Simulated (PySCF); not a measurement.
A PySCF script (with the pyscf-properties extension) for the NMR shieldings of SMILES [SiH3]CC[Se][SiH2]Br, C2H9BrSeSi2, on a GFN2-xTB geometry:

```python
import basis_set_exchange as bse
import numpy as np
from pyscf import gto, dft
from pyscf.prop import nmr

atoms = """
Si    2.666306   -0.722294    0.221831
C     1.372817    0.678709    0.150913
C    -0.023606    0.133031   -0.004485
Se   -1.380626    1.604534   -0.053827
Si   -3.245417    0.330112   -0.166679
Br   -3.169464   -1.317672    1.322883
H     2.630991   -1.453730   -1.046176
H     3.977409   -0.107826    0.421759
H     2.329195   -1.620266    1.325165
H     1.429331    1.276057    1.063225
H     1.599049    1.351398   -0.679408
H    -0.136700   -0.420337   -0.938390
H    -0.296898   -0.509255    0.834718
H    -3.373555   -0.366742   -1.439121
H    -4.383246    1.152272    0.195888
"""
names = dict.fromkeys(["Si", "C", "Se", "Br", "H"], "pcSseg-1")
basis = {el: gto.basis.parse(bse.get_basis(n, elements=[el], fmt="nwchem")) for el, n in names.items()}
mol = gto.M(atom=atoms, basis=basis, charge=0, verbose=0)
mf = dft.RKS(mol, xc="PBE0")
mf.grids.level = 2
mf.grids.alignment = dft.numint.BLKSIZE   # the property module wants whole blocks of grid points
mf.conv_tol = 1e-9
mf.kernel()

calc = nmr.RKS(mf)   # GIAO
C = mf.mo_coeff
Co = C[:, mf.mo_occ > 0]
resp = mf.gen_response(singlet=True, hermi=2)
def vind(x):   # induced exchange potential for any number of trial vectors
    d = np.einsum("pi,xij,qj->xpq", C, 2 * x.reshape(-1, C.shape[1], Co.shape[1]), Co, optimize=True)
    return np.einsum("xpq,pi,qj->xij", resp(d - d.transpose(0, 2, 1)), C, Co, optimize=True).ravel()
mo1, _ = nmr.rhf.solve_mo1(calc, with_cphf=vind)
sigma = calc.kernel(mo1)
for i, s in enumerate(sigma):   # ppm
    w = np.linalg.eigvalsh((s + s.T) / 2)
    print("%2d %-2s iso %8.1f  s11 %8.1f  s22 %8.1f  s33 %8.1f" % (i, mol.atom_pure_symbol(i), w.mean(), *w))
```

**Question.** Give the expected output.

**Answer.** 
```
 0 Si iso    419.5  s11    392.2  s22    402.1  s33    464.2
 1 C  iso    173.7  s11    163.3  s22    166.6  s33    191.0
 2 C  iso    153.7  s11    122.0  s22    164.4  s33    174.6
 3 Se iso   1849.1  s11   1606.9  s22   1682.1  s33   2258.4
 4 Si iso    349.8  s11    263.9  s22    388.6  s33    397.1
 5 Br iso   2697.3  s11   2427.5  s22   2795.9  s33   2868.5
 6 H  iso     27.9  s11     24.4  s22     26.3  s33     33.0
 7 H  iso     27.7  s11     24.0  s22     25.2  s33     33.9
 8 H  iso     27.9  s11     24.1  s22     27.0  s33     32.6
 9 H  iso     30.5  s11     24.8  s22     30.8  s33     35.9
10 H  iso     30.5  s11     24.5  s22     30.6  s33     36.3
11 H  iso     28.8  s11     22.1  s22     29.4  s33     35.1
12 H  iso     28.6  s11     19.6  s22     32.4  s33     33.9
13 H  iso     25.5  s11     19.4  s22     24.7  s33     32.3
14 H  iso     25.9  s11     20.3  s22     24.3  s33     32.9
```

These numbers come from an equivalent density-fitted implementation of the same equations, which agrees with the script to about 0.01 ppm for H and up to a few tenths of a ppm for heavy atoms, so last digits may differ.

Relativistic effects, spin–orbit coupling among them, are left out; they matter for Br, Se and for the light atoms bonded to it.

Size and cost of the density-fitted run: 209 basis functions, 93 s wall time on 1 thread of an Arm Neoverse N1, shared host; peak memory 0.92 GiB.
